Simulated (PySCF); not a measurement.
Geometry:
```json
{"atom": "Pt1", "x (Å)": "0.031", "y (Å)": "-0.013", "z (Å)": "0.078"}
{"atom": "H2", "x (Å)": "0.085", "y (Å)": "-0.021", "z (Å)": "1.755"}
{"atom": "C3", "x (Å)": "1.919", "y (Å)": "0.006", "z (Å)": "-0.310"}
{"atom": "O4", "x (Å)": "3.069", "y (Å)": "0.017", "z (Å)": "-0.446"}
{"atom": "C5", "x (Å)": "-0.950", "y (Å)": "1.615", "z (Å)": "-0.236"}
{"atom": "O6", "x (Å)": "-1.554", "y (Å)": "2.598", "z (Å)": "-0.338"}
{"atom": "C7", "x (Å)": "-0.934", "y (Å)": "-1.649", "z (Å)": "-0.241"}
{"atom": "O8", "x (Å)": "-1.527", "y (Å)": "-2.638", "z (Å)": "-0.347"}
```

Total charge -1.

Geometry: PBE0-D3(BJ)/def2-SVP; GIAO shifts from PySCF 2.14, gas phase, scalar relativity only through the core potential, averaged over equivalent atoms.

At KT2/pcSseg-1 (def2-TZVP on Pt) (147 basis functions, 19 s wall time on 1 thread of an Arm Neoverse V2, shared host):
```
   atoms  δ (ppm)
      H2    -1.63
C3/C5/C7    200.7
O4/O6/O8    391.3
```

Chemical shifts δ = σref − σ; ¹H (31.18 ppm), ¹³C (183.22 ppm) vs TMS; ¹⁷O (330.66 ppm) vs H2O, all at this level.

Predict the values at PBE0/pcSseg-1 (def2-TZVP on Pt) on the same geometry.

Results:


| atoms | δ at PBE0/pcSseg-1 (def2-TZVP on Pt) | change |
| --- | --- | --- |
| H2 | -1.71 | -0.08 |
| C3/C5/C7 | 222.4 | +21.7 |
| O4/O6/O8 | 408.8 | +17.5 |

Referencing at the same level of theory: TMS for ¹H (31.27 ppm) and ¹³C (184.41 ppm); ¹⁷O (334.56 ppm) against H2O.

The largest change is at C3/C5/C7 (carbon bonded to O, Pt). Cost: 147 basis functions, 20 s wall time on 1 thread of an Arm Neoverse V2, shared host.

Pt is described by an effective core potential, so it has no shielding of its own here; spin–orbit effects on the atoms bonded to it, which can be large, are absent, and the values of these neighbours are rough. Unscaled 17O shifts of doubly bonded oxygen tend to come out too high, by tens of ppm or more. Experimental scales use liquid or dissolved standards, which lie at an offset from isolated H2O (liquid H2O: subtract about 36 ppm).
